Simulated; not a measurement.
`Cl[SiH2][CH2][GaH2]` + `OCC(F)(F)F` → `FC(F)(F)C[O][GaH2]` + `C[SiH2]Cl`  (ligand exchange at a Ga–C bond)

Program: an electronic-structure code. Geometries: PBE0-D4/def2-TZVP. ΔE: electronic, gas phase. CCSD(T)/CBS adds triple-zeta CCSD(T) − MP2 to the extrapolated MP2 energy (def2 sets, frozen cores). Functionals use def2-TZVPP. B3LYP here is the variant with VWN-RPA as its local correlation; programs differ in this. For Ga outer-core shells are correlated without core-valence functions, which leaves a few kJ/mol of doubt a bond. Scalar relativity is left out up to krypton. Each species was taken in one conformer, which may not be the lowest. Close contacts that the SMILES don't draw, and that count in the energies: Ga···Cl 2.78 Å in `Cl[SiH2][CH2][GaH2]`.

`Cl[SiH2][CH2][GaH2]`:

Z-matrix (Å, degrees):
```
Si
C 1 1.835
Ga 1 2.987 2 41.1
Cl 1 2.120 2 104.1 3 5.7
H 1 1.482 2 116.5 3 120.2
H 1 1.482 2 115.2 3 -108.2
H 2 1.091 1 111.7 3 -118.1
H 2 1.091 1 111.4 3 118.7
H 3 1.566 1 117.5 2 101.1
H 3 1.567 1 112.3 2 -107.4
```

`OCC(F)(F)F`:

Cartesian coordinates in Å:
```
O 0.234 0.333 1.564
C -0.505 0.327 0.381
C 0.172 -0.473 -0.713
F 0.319 -1.757 -0.392
F 1.397 0.017 -0.971
F -0.537 -0.410 -1.846
H 1.074 0.773 1.404
H -1.467 -0.141 0.591
H -0.687 1.332 -0.019
```

`FC(F)(F)C[O][GaH2]`:

```xyz
11

F    -1.685   -0.950    1.254
C    -0.941    0.139    1.068
F    -1.032    0.891    2.171
F    -1.502    0.834    0.059
C     0.507   -0.189    0.760
O     0.611   -0.910   -0.417
Ga    0.667   -0.113   -2.031
H     1.043    0.770    0.744
H     0.889   -0.778    1.601
H     0.473   -1.111   -3.204
H     0.970    1.417   -2.004
```

`C[SiH2]Cl`:

Cartesian coordinates in Å:
```
C 0.174 -0.260 -0.961
Si -0.202 0.336 0.757
Cl 0.433 -1.064 2.131
H -0.163 0.477 -1.695
H -0.336 -1.204 -1.163
H 1.247 -0.412 -1.092
H -1.659 0.523 0.962
H 0.507 1.603 1.061
```

```tsv
level	ΔE (kJ/mol)	difference from CCSD(T)/CBS
PBE-D4	-57.8	2.1
r2SCAN-D4	-64.5	-4.6
PBE0-D4	-55.8	4.1
B3LYP-D4	-69.9	-10.0
ωB97X-V	-66.4	-6.5
ωB97M-V	-60.9	-1.0
B2PLYP	-71.8	-11.9
PBE	-60.5	-0.6
r2SCAN	-64.8	-4.9
PBE0	-58.0	1.9
B3LYP	-74.5	-14.6
HF/def2-TZVPP	-84.1	-24.2
MP2/def2-TZVPP	-61.4	-1.5
SCS-MP2/def2-TZVPP	-67.6	-7.7
CCSD/def2-TZVPP	-65.6	-5.7
CCSD(T)/def2-TZVPP	-63.0	-3.1
HF/def2-QZVPP	-85.9	-26.0
MP2/def2-QZVPP	-60.2	-0.3
SCS-MP2/def2-QZVPP	-66.8	-6.9
HF/CBS(def2)	-86.1	-26.2
MP2/CBS(def2)	-58.2	1.7
CCSD/CBS(def2)	-62.4	-2.5
CCSD(T)/CBS	-59.9	0
```

Largest T1 diagnostic among the species: 0.014.

In def2-TZVPP, CCSD(T) changes the Hartree–Fock value by +21.1 kJ/mol (the triples alone add +2.5 kJ/mol) and MP2 changes it by +22.7 kJ/mol. The D4 term adds +4.6 kJ/mol with B3LYP and +2.2 kJ/mol with PBE0; it sums over pairs of atoms, weighted by their polarisabilities, and B3LYP, whose exchange is more repulsive, gets the larger term.

CCSD(T)/CBS has its own doubt, a few kJ/mol and more with outer-core shells, so smaller differences from it don't rank the levels.

Wall-clock times of runs on species here (8 to 11 atoms): PBE-D4/def2-TZVPP single point (4 runs), 0.75 to 3.3 s each; B3LYP-D4/def2-TZVPP single point (4 runs), 1.2 to 9.1 s each; wB97X-V/def2-TZVPP single point (4 runs), 1.9 to 11 s each; wB97M-V/def2-TZVPP single point (4 runs), 2.7 to 16 s each; MP2/def2-QZVPP single point (4 runs), 5.5 to 36 s each; PBE0-D4/def2-TZVP vibrational analysis (3 runs), 39 s to 4.6 min each. They ran on 2 to 4 threads of AMD EPYC 9R45 or Arm Neoverse V2 (where recorded). Some hosts were shared, and the program was a development build.
